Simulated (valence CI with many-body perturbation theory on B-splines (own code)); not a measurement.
Bh CIII: what the settings do

Calculated by relativistic CI+MBPT: three valence electrons over a frozen Dirac-Fock core [He], a basis of 6 s, 6 p, 5 d, 3 f, 1 g functions for each j, with the one-electron correlation potential Σ1, the two-electron term Σ2, the three-electron term Σ3, Breit, model QED; selected CI, second order for the rest, scaled by the run's own slope (own B-spline code, finite nucleus).

The last digits are not significant, and no measured levels were compared; by estimate large intervals hold to a few tenths of a per cent, small ones and those within an open d or f shell to about a per cent.

The reference run has the lowest level (2s^2 2p1/2) J=1/2 and an ionisation energy of 46871.0 eV. Its largest variational space holds 3090 state functions.

Levels are named by their leading jj configuration (3d3/2^4 stands for four electrons in 3d with j = 3/2), which in mixed levels can hold well under half, so a name can repeat and another be missing. Letters in brackets count levels of one name in rising energy.

Changed runs:
A. orbitals per symmetry with explicit Σ2 and valence Breit (the others get mean screening factors) 5 → 4
B. Breit term on → off; QED terms on → off
C. correlating orbitals by l 3 3 3 2 1 → 4 4 3 0 0; cutoff of virtual states (hartree) 22898 → 73440
D. highest l in the core sums 6 → 1 (bad on purpose)

Excitation energies of the reference run in × 10³ cm⁻¹, and shifts in cm⁻¹:

```tsv
Level	Reference	A	B	C	D
(2s 2p1/2^2) J=1/2	4126.2	+165	-139038	+685	+1226
(2s^2 2p3/2) J=3/2	71637	-799	+846430	+306	-676
(2s 2p1/2 2p3/2) J=3/2 [a]	74417	-546	+812424	+216	+959
(2s 2p1/2 2p3/2) J=5/2	74724	-1623	+1133956	+1000	+1030
(2s 2p1/2 2p3/2) J=3/2 [b]	75848	-1228	+940072	+2138	+1020
(2s 2p1/2 2p3/2) J=1/2	75887	-1285	+806090	+1440	+950
(2p1/2^2 2p3/2) J=3/2	80005	-281	+744561	+1980	+2051
(2s 2p3/2^2) J=5/2	146276	-1591	+1829389	+1002	+332
(2s 2p3/2^2) J=1/2	147814	-1286	+1530616	+2274	-31
(2s 2p3/2^2) J=3/2	147831	-1544	+1684024	+2568	+329
(2p1/2 2p3/2^2) J=3/2	150881	-1270	+1678911	+1855	+1833
(2p1/2 2p3/2^2) J=5/2	150991	-1637	+1941381	+2868	+1932
Ionisation energy (eV)	46871.0	-0.12	+155.2	-0.12	-0.21
```

Timing: 5 timed runs behind this took 3.2 to 4.7 s of wall time each (median 3.5 s), on one thread of Intel Xeon 6975P-C (Granite Rapids). The hosts were shared, so the times are rough.
